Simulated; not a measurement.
Molecular dynamics of C3H11NOSi

input.yaml

```yaml
crystal:
  periodic: [false, false, false]
  atoms:
    - { symbol: C, position_ang: [2.159535, 0.76287, 1.008991] }
    - { symbol: "N", position_ang: [0.663393, 0.61085, 0.965102] }
    - { symbol: C, position_ang: [0.365693, -0.713678, 0.301159] }
    - { symbol: O, position_ang: [1.152147, -1.026778, -0.877501] }
    - { symbol: Si, position_ang: [-1.480465, -0.793002, -0.178447] }
    - { symbol: C, position_ang: [-2.124505, 0.699206, -1.112974] }
    - { symbol: H, position_ang: [2.739846, 0.708416, 0.040518] }
    - { symbol: H, position_ang: [2.41246, 1.739217, 1.504386] }
    - { symbol: H, position_ang: [2.618161, -0.048365, 1.610365] }
    - { symbol: H, position_ang: [0.417315, 1.275193, 0.168935] }
    - { symbol: H, position_ang: [0.541894, -1.451466, 1.125022] }
    - { symbol: H, position_ang: [2.099625, -0.865652, -0.491461] }
    - { symbol: H, position_ang: [-2.01887, -0.627872, 1.114397] }
    - { symbol: H, position_ang: [-1.790552, -2.057109, -0.711171] }
    - { symbol: H, position_ang: [-3.192438, 0.572238, -1.288176] }
    - { symbol: H, position_ang: [-1.740925, 0.727692, -2.166913] }
    - { symbol: H, position_ang: [-1.950775, 1.687675, -0.659913] }
magnetization:
  spin_polarized: true
basis:
  gaussian: { orbitals: STO-3G }
hamiltonian:
  xc: lda
md:
  timestep: 0.5
  n_steps: 150
  ensemble: nve
  temperature: 2000.0
  initial_velocities: maxwell_boltzmann
  seed: 670964
```

Run as:

```bash
$ dft run input.yaml --threads 1 --pin off --max-ram 2048MiB --backend cpu --events-out ev --progress --plain --runs-dir out
```

It goes on from the last frame of an earlier run, with new velocities.

Output, in part (one step line in 2, the closing report, with atoms numbered from 0):

```
md step     0: t =     0.00 fs  T =  2000.0 K  F+E_penalty+E_count = -14434.82259964 eV  E_kin = 3.877800 eV  conserved = -14430.94479967 eV  (25 SCF iters)
md step     2: t =     1.00 fs  T =  1755.1 K  F+E_penalty+E_count = -14434.33827776 eV  E_kin = 3.402907 eV  conserved = -14430.93537123 eV  (26 SCF iters)
md step     4: t =     2.00 fs  T =  1332.6 K  F+E_penalty+E_count = -14433.50698241 eV  E_kin = 2.583692 eV  conserved = -14430.92329083 eV  (26 SCF iters)
md step     6: t =     3.00 fs  T =  1084.4 K  F+E_penalty+E_count = -14433.02430204 eV  E_kin = 2.102581 eV  conserved = -14430.92172122 eV  (26 SCF iters)
md step     8: t =     4.00 fs  T =  1072.8 K  F+E_penalty+E_count = -14433.00857716 eV  E_kin = 2.079992 eV  conserved = -14430.92858552 eV  (27 SCF iters)
md step    10: t =     5.00 fs  T =  1098.9 K  F+E_penalty+E_count = -14433.06598435 eV  E_kin = 2.130598 eV  conserved = -14430.93538608 eV  (27 SCF iters)
md step    12: t =     6.00 fs  T =   956.2 K  F+E_penalty+E_count = -14432.79096614 eV  E_kin = 1.854060 eV  conserved = -14430.93690652 eV  (27 SCF iters)
md step    14: t =     7.00 fs  T =   656.2 K  F+E_penalty+E_count = -14432.19583623 eV  E_kin = 1.272388 eV  conserved = -14430.92344794 eV  (27 SCF iters)
md step    16: t =     8.00 fs  T =   600.4 K  F+E_penalty+E_count = -14432.07959352 eV  E_kin = 1.164183 eV  conserved = -14430.91541081 eV  (27 SCF iters)
md step    18: t =     9.00 fs  T =   972.0 K  F+E_penalty+E_count = -14432.81857168 eV  E_kin = 1.884577 eV  conserved = -14430.93399468 eV  (26 SCF iters)
md step    20: t =    10.00 fs  T =  1292.1 K  F+E_penalty+E_count = -14433.44669386 eV  E_kin = 2.505223 eV  conserved = -14430.94147124 eV  (27 SCF iters)
md step    22: t =    11.00 fs  T =  1300.8 K  F+E_penalty+E_count = -14433.45400069 eV  E_kin = 2.522076 eV  conserved = -14430.93192452 eV  (27 SCF iters)
md step    24: t =    12.00 fs  T =  1219.1 K  F+E_penalty+E_count = -14433.28949878 eV  E_kin = 2.363807 eV  conserved = -14430.92569175 eV  (27 SCF iters)
md step    26: t =    13.00 fs  T =  1232.2 K  F+E_penalty+E_count = -14433.31700281 eV  E_kin = 2.389135 eV  conserved = -14430.92786773 eV  (27 SCF iters)
md step    28: t =    14.00 fs  T =  1307.5 K  F+E_penalty+E_count = -14433.46455289 eV  E_kin = 2.535070 eV  conserved = -14430.92948301 eV  (27 SCF iters)
md step    30: t =    15.00 fs  T =  1384.7 K  F+E_penalty+E_count = -14433.61717806 eV  E_kin = 2.684875 eV  conserved = -14430.93230282 eV  (27 SCF iters)
md step    32: t =    16.00 fs  T =  1371.4 K  F+E_penalty+E_count = -14433.59627018 eV  E_kin = 2.659098 eV  conserved = -14430.93717222 eV  (27 SCF iters)
md step    34: t =    17.00 fs  T =  1174.0 K  F+E_penalty+E_count = -14433.20783457 eV  E_kin = 2.276314 eV  conserved = -14430.93152087 eV  (27 SCF iters)
md step    36: t =    18.00 fs  T =   986.5 K  F+E_penalty+E_count = -14432.83380670 eV  E_kin = 1.912701 eV  conserved = -14430.92110590 eV  (26 SCF iters)
md step    38: t =    19.00 fs  T =  1061.5 K  F+E_penalty+E_count = -14432.98847316 eV  E_kin = 2.058233 eV  conserved = -14430.93024006 eV  (25 SCF iters)
md step    40: t =    20.00 fs  T =  1175.9 K  F+E_penalty+E_count = -14433.21735449 eV  E_kin = 2.279993 eV  conserved = -14430.93736161 eV  (26 SCF iters)
md step    42: t =    21.00 fs  T =  1108.6 K  F+E_penalty+E_count = -14433.08109636 eV  E_kin = 2.149428 eV  conserved = -14430.93166863 eV  (26 SCF iters)
md step    44: t =    22.00 fs  T =   971.8 K  F+E_penalty+E_count = -14432.81181875 eV  E_kin = 1.884152 eV  conserved = -14430.92766659 eV  (26 SCF iters)
md step    46: t =    23.00 fs  T =   888.2 K  F+E_penalty+E_count = -14432.64890272 eV  E_kin = 1.722095 eV  conserved = -14430.92680775 eV  (26 SCF iters)
md step    48: t =    24.00 fs  T =   899.4 K  F+E_penalty+E_count = -14432.66964664 eV  E_kin = 1.743777 eV  conserved = -14430.92586935 eV  (26 SCF iters)
md step    50: t =    25.00 fs  T =  1021.4 K  F+E_penalty+E_count = -14432.90945827 eV  E_kin = 1.980315 eV  conserved = -14430.92914339 eV  (25 SCF iters)
md step    52: t =    26.00 fs  T =  1156.1 K  F+E_penalty+E_count = -14433.17712156 eV  E_kin = 2.241535 eV  conserved = -14430.93558695 eV  (26 SCF iters)
md step    54: t =    27.00 fs  T =  1153.5 K  F+E_penalty+E_count = -14433.16971491 eV  E_kin = 2.236434 eV  conserved = -14430.93328044 eV  (26 SCF iters)
md step    56: t =    28.00 fs  T =  1110.0 K  F+E_penalty+E_count = -14433.07631247 eV  E_kin = 2.152091 eV  conserved = -14430.92422148 eV  (25 SCF iters)
md step    58: t =    29.00 fs  T =  1250.9 K  F+E_penalty+E_count = -14433.35625604 eV  E_kin = 2.425311 eV  conserved = -14430.93094459 eV  (26 SCF iters)
md step    60: t =    30.00 fs  T =  1410.1 K  F+E_penalty+E_count = -14433.67418549 eV  E_kin = 2.734100 eV  conserved = -14430.94008577 eV  (27 SCF iters)
md step    62: t =    31.00 fs  T =  1345.1 K  F+E_penalty+E_count = -14433.54193767 eV  E_kin = 2.608041 eV  conserved = -14430.93389695 eV  (27 SCF iters)
md step    64: t =    32.00 fs  T =  1175.1 K  F+E_penalty+E_count = -14433.20774442 eV  E_kin = 2.278350 eV  conserved = -14430.92939489 eV  (27 SCF iters)
md step    66: t =    33.00 fs  T =  1033.1 K  F+E_penalty+E_count = -14432.93112728 eV  E_kin = 2.003152 eV  conserved = -14430.92797567 eV  (27 SCF iters)
md step    68: t =    34.00 fs  T =   965.9 K  F+E_penalty+E_count = -14432.79853707 eV  E_kin = 1.872828 eV  conserved = -14430.92570956 eV  (27 SCF iters)
md step    70: t =    35.00 fs  T =  1016.5 K  F+E_penalty+E_count = -14432.89896872 eV  E_kin = 1.970981 eV  conserved = -14430.92798759 eV  (27 SCF iters)
md step    72: t =    36.00 fs  T =  1112.7 K  F+E_penalty+E_count = -14433.09113232 eV  E_kin = 2.157368 eV  conserved = -14430.93376457 eV  (27 SCF iters)
md step    74: t =    37.00 fs  T =  1104.2 K  F+E_penalty+E_count = -14433.07598026 eV  E_kin = 2.140993 eV  conserved = -14430.93498740 eV  (27 SCF iters)
md step    76: t =    38.00 fs  T =   986.4 K  F+E_penalty+E_count = -14432.84134716 eV  E_kin = 1.912504 eV  conserved = -14430.92884312 eV  (27 SCF iters)
md step    78: t =    39.00 fs  T =   938.6 K  F+E_penalty+E_count = -14432.74810900 eV  E_kin = 1.819874 eV  conserved = -14430.92823502 eV  (26 SCF iters)
md step    80: t =    40.00 fs  T =   998.4 K  F+E_penalty+E_count = -14432.86897162 eV  E_kin = 1.935826 eV  conserved = -14430.93314556 eV  (28 SCF iters)
md step    82: t =    41.00 fs  T =  1059.9 K  F+E_penalty+E_count = -14432.98563556 eV  E_kin = 2.055020 eV  conserved = -14430.93061594 eV  (27 SCF iters)
md step    84: t =    42.00 fs  T =  1150.5 K  F+E_penalty+E_count = -14433.16156231 eV  E_kin = 2.230655 eV  conserved = -14430.93090687 eV  (27 SCF iters)
md step    86: t =    43.00 fs  T =  1247.4 K  F+E_penalty+E_count = -14433.35163536 eV  E_kin = 2.418495 eV  conserved = -14430.93313993 eV  (27 SCF iters)
md step    88: t =    44.00 fs  T =  1283.0 K  F+E_penalty+E_count = -14433.41792179 eV  E_kin = 2.487567 eV  conserved = -14430.93035492 eV  (27 SCF iters)
md step    90: t =    45.00 fs  T =  1307.9 K  F+E_penalty+E_count = -14433.46444092 eV  E_kin = 2.535973 eV  conserved = -14430.92846838 eV  (27 SCF iters)
md step    92: t =    46.00 fs  T =  1366.8 K  F+E_penalty+E_count = -14433.57999768 eV  E_kin = 2.650133 eV  conserved = -14430.92986463 eV  (26 SCF iters)
md step    94: t =    47.00 fs  T =  1422.0 K  F+E_penalty+E_count = -14433.68909827 eV  E_kin = 2.757161 eV  conserved = -14430.93193696 eV  (26 SCF iters)
md step    96: t =    48.00 fs  T =  1417.4 K  F+E_penalty+E_count = -14433.68112492 eV  E_kin = 2.748107 eV  conserved = -14430.93301812 eV  (26 SCF iters)
md step    98: t =    49.00 fs  T =  1331.3 K  F+E_penalty+E_count = -14433.51446010 eV  E_kin = 2.581255 eV  conserved = -14430.93320496 eV  (26 SCF iters)
md step   100: t =    50.00 fs  T =  1184.8 K  F+E_penalty+E_count = -14433.22760115 eV  E_kin = 2.297206 eV  conserved = -14430.93039536 eV  (26 SCF iters)
md step   102: t =    51.00 fs  T =  1075.9 K  F+E_penalty+E_count = -14433.01372604 eV  E_kin = 2.086033 eV  conserved = -14430.92769334 eV  (26 SCF iters)
md step   104: t =    52.00 fs  T =  1055.5 K  F+E_penalty+E_count = -14432.98069314 eV  E_kin = 2.046565 eV  conserved = -14430.93412776 eV  (26 SCF iters)
md step   106: t =    53.00 fs  T =   957.7 K  F+E_penalty+E_count = -14432.79211678 eV  E_kin = 1.856833 eV  conserved = -14430.93528341 eV  (26 SCF iters)
md step   108: t =    54.00 fs  T =   742.6 K  F+E_penalty+E_count = -14432.36657298 eV  E_kin = 1.439732 eV  conserved = -14430.92684144 eV  (26 SCF iters)
md step   110: t =    55.00 fs  T =   629.4 K  F+E_penalty+E_count = -14432.14231430 eV  E_kin = 1.220310 eV  conserved = -14430.92200462 eV  (26 SCF iters)
md step   112: t =    56.00 fs  T =   758.9 K  F+E_penalty+E_count = -14432.39673055 eV  E_kin = 1.471435 eV  conserved = -14430.92529528 eV  (26 SCF iters)
md step   114: t =    57.00 fs  T =  1042.5 K  F+E_penalty+E_count = -14432.95248932 eV  E_kin = 2.021327 eV  conserved = -14430.93116193 eV  (26 SCF iters)
md step   116: t =    58.00 fs  T =  1288.7 K  F+E_penalty+E_count = -14433.43613862 eV  E_kin = 2.498741 eV  conserved = -14430.93739796 eV  (26 SCF iters)
md step   118: t =    59.00 fs  T =  1316.6 K  F+E_penalty+E_count = -14433.49082252 eV  E_kin = 2.552660 eV  conserved = -14430.93816285 eV  (25 SCF iters)
md step   120: t =    60.00 fs  T =  1137.6 K  F+E_penalty+E_count = -14433.13348373 eV  E_kin = 2.205731 eV  conserved = -14430.92775260 eV  (26 SCF iters)
md step   122: t =    61.00 fs  T =  1056.1 K  F+E_penalty+E_count = -14432.96920645 eV  E_kin = 2.047694 eV  conserved = -14430.92151284 eV  (26 SCF iters)
md step   124: t =    62.00 fs  T =  1224.4 K  F+E_penalty+E_count = -14433.30629565 eV  E_kin = 2.374063 eV  conserved = -14430.93223216 eV  (26 SCF iters)
md step   126: t =    63.00 fs  T =  1370.8 K  F+E_penalty+E_count = -14433.59347072 eV  E_kin = 2.657760 eV  conserved = -14430.93571113 eV  (26 SCF iters)
md step   128: t =    64.00 fs  T =  1349.7 K  F+E_penalty+E_count = -14433.54844912 eV  E_kin = 2.616869 eV  conserved = -14430.93157981 eV  (26 SCF iters)
md step   130: t =    65.00 fs  T =  1250.1 K  F+E_penalty+E_count = -14433.35247848 eV  E_kin = 2.423811 eV  conserved = -14430.92866766 eV  (26 SCF iters)
md step   132: t =    66.00 fs  T =  1171.1 K  F+E_penalty+E_count = -14433.19779152 eV  E_kin = 2.270677 eV  conserved = -14430.92711420 eV  (26 SCF iters)
md step   134: t =    67.00 fs  T =  1168.8 K  F+E_penalty+E_count = -14433.19399618 eV  E_kin = 2.266113 eV  conserved = -14430.92788274 eV  (26 SCF iters)
md step   136: t =    68.00 fs  T =  1215.4 K  F+E_penalty+E_count = -14433.28960009 eV  E_kin = 2.356569 eV  conserved = -14430.93303116 eV  (27 SCF iters)
md step   138: t =    69.00 fs  T =  1164.4 K  F+E_penalty+E_count = -14433.19557110 eV  E_kin = 2.257750 eV  conserved = -14430.93782097 eV  (27 SCF iters)
md step   140: t =    70.00 fs  T =   921.7 K  F+E_penalty+E_count = -14432.71710652 eV  E_kin = 1.787113 eV  conserved = -14430.92999365 eV  (27 SCF iters)
md step   142: t =    71.00 fs  T =   732.1 K  F+E_penalty+E_count = -14432.33878609 eV  E_kin = 1.419420 eV  conserved = -14430.91936578 eV  (27 SCF iters)
md step   144: t =    72.00 fs  T =   850.1 K  F+E_penalty+E_count = -14432.57790556 eV  E_kin = 1.648200 eV  conserved = -14430.92970595 eV  (27 SCF iters)
md step   146: t =    73.00 fs  T =  1016.2 K  F+E_penalty+E_count = -14432.90745266 eV  E_kin = 1.970249 eV  conserved = -14430.93720347 eV  (27 SCF iters)
md step   148: t =    74.00 fs  T =   987.1 K  F+E_penalty+E_count = -14432.84575915 eV  E_kin = 1.913805 eV  conserved = -14430.93195380 eV  (27 SCF iters)
md step   150: t =    75.00 fs  T =   877.3 K  F+E_penalty+E_count = -14432.62537380 eV  E_kin = 1.701036 eV  conserved = -14430.92433755 eV  (26 SCF iters)
Total energy: -14432.62540211 eV, -530.3892007428 hartree
Atom 0 at     2.014719     1.111755     1.039205 Å, force     4.404594     0.052576     1.687151 eV/Å
Atom 1 at     0.665032     0.724054     0.571042 Å, force    -0.928190    -0.590385    -1.033241 eV/Å
Atom 2 at     0.306797    -0.788620     0.332057 Å, force     2.911092     0.382273     0.498903 eV/Å
Atom 3 at     1.289170    -1.390119    -0.632814 Å, force     1.333156     1.417745     2.496077 eV/Å
Atom 4 at    -1.431103    -0.872663    -0.352057 Å, force    -1.641422    -2.053683     2.136720 eV/Å
Atom 5 at    -2.142488     0.986006    -0.645964 Å, force     0.646975    -4.372572    -2.940399 eV/Å
Atom 6 at     2.940724     0.896920     0.280450 Å, force    -2.322282     0.293084     1.700255 eV/Å
Atom 7 at     2.094297     2.261667     1.271021 Å, force    -0.680925    -1.951538    -0.749011 eV/Å
Atom 8 at     2.353571     0.634090     2.080860 Å, force    -1.196449     0.615435    -2.417614 eV/Å
Atom 9 at     0.716508     1.048376    -0.437677 Å, force    -0.363727     0.436044    -0.176384 eV/Å
Atom 10 at     0.483274    -1.237041     1.381280 Å, force    -0.415623     0.153002    -1.201483 eV/Å
Atom 11 at     0.774080    -1.866459    -1.337774 Å, force    -1.663519    -0.644328    -1.018090 eV/Å
Atom 12 at    -2.141903    -1.976550     0.628932 Å, force     0.707206     2.891018    -1.287349 eV/Å
Atom 13 at    -1.346442    -1.937175    -1.381199 Å, force     0.130599     1.283037    -0.615698 eV/Å
Atom 14 at    -2.934908     0.925292     0.101409 Å, force    -1.066258     0.881928    -0.685528 eV/Å
Atom 15 at    -2.334954     0.916249    -1.838378 Å, force    -0.383927     1.019846     3.549705 eV/Å
Atom 16 at    -1.399812     1.726390    -0.366613 Å, force     0.528701     0.186517     0.055987 eV/Å
Dipole moment:    -0.236006     0.013110    -0.304560 e Å
```

All steps were run. The conserved energy stayed within 1.7 meV per atom of its start (net change 1.2 meV per atom), so the integration is sound. The temperature averaged 0.55 of the 2000 K drawn at the start: a run that starts near a minimum puts about half its kinetic energy into the potential. A run of 0.075 ps of so small a system gives no equilibrium averages. Limits of this set-up: minimal basis.

The same pairs are bonded in the first frame and the last. Pairs count as bonded within 1.25 times the sum of covalent radii (0.12 Å more for H–H).

Last frame:

```xyz
17
Properties=species:S:1:pos:R:3
C 2.015 1.112 1.039
N 0.665 0.724 0.571
C 0.307 -0.789 0.332
O 1.289 -1.390 -0.633
Si -1.431 -0.873 -0.352
C -2.143 0.986 -0.646
H 2.941 0.897 0.280
H 2.094 2.262 1.271
H 2.354 0.634 2.081
H 0.717 1.048 -0.438
H 0.483 -1.237 1.381
H 0.774 -1.867 -1.338
H -2.142 -1.977 0.629
H -1.346 -1.937 -1.381
H -2.935 0.925 0.101
H -2.335 0.916 -1.838
H -1.400 1.726 -0.367
```

Run time: 9 min on 1 thread of Arm Neoverse V1 (shared host), peak memory 0.12 GiB.
